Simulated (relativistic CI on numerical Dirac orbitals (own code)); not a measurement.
# Cf⁵⁺ (5f7) in a crystal field

Calculated by Dirac-Coulomb-Breit CI, KLI orbitals optimised for each configuration, a model potential for QED, valence Slater integrals scaled by 0.8, one configuration in a parametric crystal field (own radial code).

Field parameters in Wybourne normalisation. The field is a parameter set, without covalency.

S and J are read from ⟨S²⟩ = S(S + 1) and ⟨J²⟩ = J(J + 1) of each level; they are not fictitious spins.

D3h, B20 = 1640, B40 = -1850, B60 = -70, B66 = 2320 cm⁻¹, the lowest 16 levels:

| E (cm⁻¹) | Degeneracy | S | J |
| --- | --- | --- | --- |
| 0.0 | 2 | 3.20 | 3.50 |
| 46.8 | 2 | 3.20 | 3.50 |
| 61.6 | 2 | 3.20 | 3.50 |
| 64.6 | 2 | 3.20 | 3.50 |
| 17698 | 2 | 1.97 | 3.50 |
| 18404 | 2 | 1.97 | 3.52 |
| 18511 | 2 | 1.98 | 3.52 |
| 18596 | 2 | 2.00 | 3.52 |
| 23360 | 2 | 2.28 | 2.74 |
| 23949 | 2 | 2.28 | 2.53 |
| 23969 | 2 | 2.28 | 2.58 |
| 24679 | 2 | 2.20 | 3.50 |
| 24991 | 2 | 2.21 | 3.60 |
| 25088 | 2 | 2.23 | 3.53 |
| 25166 | 2 | 2.23 | 3.52 |
| 25748 | 2 | 2.10 | 4.34 |

Principal g values of the ground doublet: 1.20, 1.20, 12.95.

D3h, B20 = 3880, B40 = -1720, B60 = 1310, B66 = 2710 cm⁻¹, the lowest 10 levels:

```csv
E (cm⁻¹),Degeneracy,S,J
0.0,2,3.19,3.50
99.1,2,3.20,3.50
143,2,3.20,3.50
166,2,3.21,3.50
17239,2,1.98,3.50
18577,2,1.97,3.53
18589,2,2.00,3.54
18867,2,1.97,3.53
22982,2,2.28,2.77
23932,2,2.28,2.66
```

Principal g values of the ground doublet: 0.64, 0.64, 13.17.

The next free-ion level lies 18314 cm⁻¹ above the lowest; the field splits the ground level into components whose J stays near 7/2 as long as their spread is small against that gap.

Levels of this model without a field, named by their leading LS term (the scale mimics covalency, so terms lie below those of the real free ion): ⁸S°7/2 0, ⁴D°7/2 18314, ⁶P°5/2 23830, ⁶I°7/2 24970, ⁶I°9/2 26178, ⁶P°3/2 27048, ⁶I°17/2 28384, ⁶I°11/2 29345 cm⁻¹.
